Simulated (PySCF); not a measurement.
Computed shifts of a molecule C₃H₆N₂Si, KT2/pcSseg-1 run with PySCF, GIAO, gas phase, atoms alike by connectivity averaged where their shifts nearly agree, in ppm (number of nuclei): ¹³C: 162.5 (2), 81.2 (1). ¹⁵N: 445.7 (2). ²⁹Si: -136.0 (1). ¹H: 9.35 (2), 6.81 (2), 4.06 (2). References: ¹³C against TMS (σ = 185.1 ppm); ¹⁵N against NH3 (σ = 266.2 ppm); ²⁹Si against TMS (σ = 361.9 ppm); ¹H against TMS (σ = 31.47 ppm), references at their B3LYP-D3(BJ)/def2-TZVP geometries, non-relativistic. The structure is a stationary point at B3LYP-D3(BJ)/def2-SVP. Other conformers were not sampled.

Q: Which molecule gave these data?
(A) C1=NCN=C[SiH2]1
(B) N#C/C=N\C[SiH3]
(C) C[SiH2]/N=C/C#N
(D) [SiH3]c1c[nH]cn1

A: A, C1=NCN=C[SiH2]1
